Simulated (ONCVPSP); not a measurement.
K: ONCV pseudisation with PBE, scalar-relativistic reference atom.

Input for ONCVPSP 4.0.1:

```
# ATOM AND REFERENCE CONFIGURATION
# atsym  z   nc   nv     iexc    psfile
  K 19.00    3    3        4      upf
#
#   n    l    f
    1    0    2.00
    2    0    2.00
    2    1    6.00
    3    0    2.00
    3    1    6.00
    4    0    1.00
#
# PSEUDOPOTENTIAL AND OPTIMIZATION
# lmax
    2
#
#   l,   rc,      ep,       ncon, nbas, qcut
    0    1.85    0.00    4    8    7.10
    1    1.30    0.00    4    8    6.40
    2    1.40    0.04    4    8    6.70
#
# LOCAL POTENTIAL
# lloc, lpopt,  rc(5),   dvloc0
    4    5    1.00    6.00
#
# VANDERBILT-KLEINMAN-BYLANDER PROJECTORs
# l, nproj, debl
    0    2    3.80
    1    2    0.40
    2    2    3.00
#
# MODEL CORE CHARGE
# icmod, fcfact, rcfact
    0    0.00    0.00
#
# LOG DERIVATIVE ANALYSIS
# epsh1, epsh2, depsh
   -3.00    5.00    0.02
#
# OUTPUT GRID
# rlmax, drl
    6.00    0.01
#
# TEST CONFIGURATIONS
# ncnf
    4
# nvcnf
#   n    l    f
    3
    3    0    2.00
    3    1    6.00
    4    0    0.00
#
    3
    3    0    2.00
    3    1    6.00
    4    0    0.50
#
    4
    3    0    2.00
    3    1    6.00
    4    0    0.00
    4    1    1.00
#
    3
    3    0    2.00
    3    1    5.00
    4    0    1.00
#
```

Command:

```bash
oncvpsp.x < K.dat > K.out
```

Resulting log (shortened: citation, most of the input echo, consistency checks and plot data are left out):

```
ONCVPSP  (Optimized Norm-Conservinng Vanderbilt PSeudopotential)
scalar-relativistic version 4.0.1

#   n    l    f        energy (Ha)
    1    0    2.00    -1.2944038E+02
    2    0    2.00    -1.2987412E+01
    2    1    6.00    -1.0294176E+01
    3    0    2.00    -1.2988362E+00
    3    1    6.00    -6.9138552E-01
    4    0    1.00    -8.5222953E-02

Reference configufation results
  iterations    25
  all-electron total energy (Ha)   -6.02086749D+02

Begin loop to  construct optimized pseudo wave functions
and semi-local pseudopoentials for all angular momenta

Calculating optimized projector #   1

 for l=   0

    Fraction of norm inside rc  0.883342
    Optimizing pswf for qcut=   7.10 a_B^-1,  ecut=  25.17 Ha
    Residual kinetic energy error=  2.55D-07 Ha

    Energy error per electron        Cutoff
         Ha          eV             Ha
         0.01000     0.27211       10.76
         0.00100     0.02721       15.50
         0.00010     0.00272       18.80
         0.00001     0.00027       21.53

Calculating optimized projector #   2

 for l=   0

    Fraction of norm inside rc  0.024455
    Optimizing pswf for qcut=   7.10 a_B^-1,  ecut=  25.17 Ha
    Residual kinetic energy error=  8.08D-08 Ha

    Energy error per electron        Cutoff
         Ha          eV             Ha
         0.01000     0.27211        2.38
         0.00100     0.02721       11.05
         0.00010     0.00272       16.03
         0.00001     0.00027       19.69

WARNING wellstate: negative energy specified for n= 4 l=  1
WARNING scattering state with energy  0.25000000
WARNING will be used for the first projector

   Wellstate for l =  1  n =  4
     eigenvalue =   0.2500
     asymptotic potential =   0.7500
     half-point radius =  5.0182

Calculating optimized projector #   1

 for l=   1

    Fraction of norm inside rc  0.468515
    Optimizing pswf for qcut=   6.40 a_B^-1,  ecut=  20.48 Ha
    Residual kinetic energy error=  3.04D-04 Ha

    Energy error per electron        Cutoff
         Ha          eV             Ha
         0.01000     0.27211        8.40
         0.00100     0.02721       11.60
         0.00010     0.00272       52.84
         0.00001     0.00027      115.62

Calculating optimized projector #   2

 for l=   1

    Fraction of norm inside rc  0.072564
    Optimizing pswf for qcut=   6.40 a_B^-1,  ecut=  20.48 Ha
    Residual kinetic energy error=  6.99D-05 Ha

    Energy error per electron        Cutoff
         Ha          eV             Ha
         0.01000     0.27211        6.87
         0.00100     0.02721        9.96
         0.00010     0.00272       18.08
         0.00001     0.00027       65.36

   Wellstate for l =  2  n =  3
     eigenvalue =   0.0400
     asymptotic potential =   0.5400
     half-point radius = 13.9140

   Wellstate for l =  2  n =  5
     eigenvalue =   3.0400
     asymptotic potential =   3.5400
     half-point radius =  3.1092

Calculating optimized projector #   1

 for l=   2

    Fraction of norm inside rc  0.082731
    Optimizing pswf for qcut=   6.69 a_B^-1,  ecut=  22.41 Ha
    Residual kinetic energy error=  1.17D-03 Ha

    Energy error per electron        Cutoff
         Ha          eV             Ha
         0.01000     0.27211       15.53
         0.00100     0.02721       23.22
         0.00010     0.00272      100.25
         0.00001     0.00027      122.08

Calculating optimized projector #   2

 for l=   2

    Fraction of norm inside rc  0.110440
    Optimizing pswf for qcut=   6.69 a_B^-1,  ecut=  22.41 Ha
    Residual kinetic energy error=  3.14D-02 Ha

    Energy error per electron        Cutoff
         Ha          eV             Ha
         0.01000     0.27211       26.51
         0.00100     0.02721       59.47
         0.00010     0.00272      136.27
         0.00001     0.00027      154.84

Construct Vanderbilt / Kleinmman-Bylander projectors

B matrix Hermiticity error, ll=   0
   1   2    4.0092E-05

  Orthonormal projector coefficients  5.7860E+00  1.1177E+00

B matrix Hermiticity error, ll=   1
   1   2    5.1468E-05

  Orthonormal projector coefficients  2.7258E+00  1.0333E+00

B matrix Hermiticity error, ll=   2
   1   2   -6.8237E-05

  Orthonormal projector coefficients -7.7906E+00 -2.9417E+00

Pseudoatom total energy  -28.313076

Diagnostic tests using Vanderbilt-Kleinman-Bylander pseudopotentials
  1 or more projectors used as specified by nproj input data

   l    rcore       rmatch      e in        delta e   norm test  slope test

   0   1.8537383   1.9100218  -1.2988362  -0.0000005   1.0000698   1.0000705
   0   1.8537383   1.9100218  -0.0852230   0.0000008   1.0000234   1.0000203

   1   1.3024695   1.3420153  -0.6913855  -0.0000067   1.0000615   1.0000941
   1   1.3024695   1.3420153   0.2500000   0.0000037   1.0001623   1.0001623

   2   1.4078011   1.4505450   0.0400000   0.0000073   1.0000632   1.0000632
   2   1.4078011   1.4505450   3.0400000   0.0000148   1.0002042   1.0002042

 Testing for bound ghosts
   n   l    E NL Schr. Eq   E Basis Diag.   E Cutoff

   1   0       -1.298837       -1.298802     76.62
   2   0       -0.085222        0.037926     76.62

   2   1       -0.691392       -0.684203    177.72

 Testing for highly-localized positive-energy ghosts
       l    <radius>/rc     E Basis Diag.   E Cutoff

Test configuration 0

   n   l     f        eae           eps        diff
   1   0  2.0000 -129.44038251
   2   0  2.0000  -12.98741239
   2   1  6.0000  -10.29417630
   3   0  2.0000   -1.29883616   -1.29883666   -5.00D-07
   3   1  6.0000   -0.69138552   -0.69139225   -6.73D-06
   4   0  1.0000   -0.08522295   -0.08522220    7.53D-07

    Total energies and differences
      AE_ref= -6.02086749D+02  AE_tst= -6.02086749D+02  dif=  0.00D+00
      PS_ref= -2.83130760D+01  PS_tst= -2.83130760D+01  dif=  1.07D-14
      PSP excitation error= -1.07D-14

Test configuration 1

   n   l     f        eae           eps        diff
   1   0  2.0000 -129.66739374
   2   0  2.0000  -13.21395340
   2   1  6.0000  -10.52072654
   3   0  2.0000   -1.52334603   -1.52340098   -5.49D-05
   3   1  6.0000   -0.91447343   -0.91450968   -3.63D-05

    Total energies and differences
      AE_ref= -6.02086749D+02  AE_tst= -6.01928226D+02  dif=  1.59D-01
      PS_ref= -2.83130760D+01  PS_tst= -2.81545497D+01  dif=  1.59D-01
      PSP excitation error= -2.89D-06

Test configuration 2

   n   l     f        eae           eps        diff
   1   0  2.0000 -129.54504890
   2   0  2.0000  -13.09187533
   2   1  6.0000  -10.39864742
   3   0  2.0000   -1.40249466   -1.40251595   -2.13D-05
   3   1  6.0000   -0.79458991   -0.79460540   -1.55D-05
   4   0  0.5000   -0.15740455   -0.15740384    7.11D-07

    Total energies and differences
      AE_ref= -6.02086749D+02  AE_tst= -6.02026429D+02  dif=  6.03D-02
      PS_ref= -2.83130760D+01  PS_tst= -2.82527544D+01  dif=  6.03D-02
      PSP excitation error= -1.09D-06

Test configuration 3

   n   l     f        eae           eps        diff
   1   0  2.0000 -129.49531323
   2   0  2.0000  -13.04238593
   2   1  6.0000  -10.34909875
   3   0  2.0000   -1.35323671   -1.35327340   -3.67D-05
   3   1  6.0000   -0.74498413   -0.74502872   -4.46D-05
   4   1  1.0000   -0.05098105   -0.05098106   -1.75D-08

    Total energies and differences
      AE_ref= -6.02086749D+02  AE_tst= -6.02029693D+02  dif=  5.71D-02
      PS_ref= -2.83130760D+01  PS_tst= -2.82560197D+01  dif=  5.71D-02
      PSP excitation error=  1.67D-07

Test configuration 4

   n   l     f        eae           eps        diff
   1   0  2.0000 -130.02009105
   2   0  2.0000  -13.54762447
   2   1  6.0000  -10.85682475
   3   0  2.0000   -1.78046452   -1.78115850   -6.94D-04
   3   1  5.0000   -1.15433056   -1.15362841    7.02D-04
   4   0  1.0000   -0.31609907   -0.31611584   -1.68D-05

    Total energies and differences
      AE_ref= -6.02086749D+02  AE_tst= -6.01170601D+02  dif=  9.16D-01
      PS_ref= -2.83130760D+01  PS_tst= -2.73971008D+01  dif=  9.16D-01
      PSP excitation error=  1.73D-04
```

The run took about 4.3 s on one core of a shared server CPU.
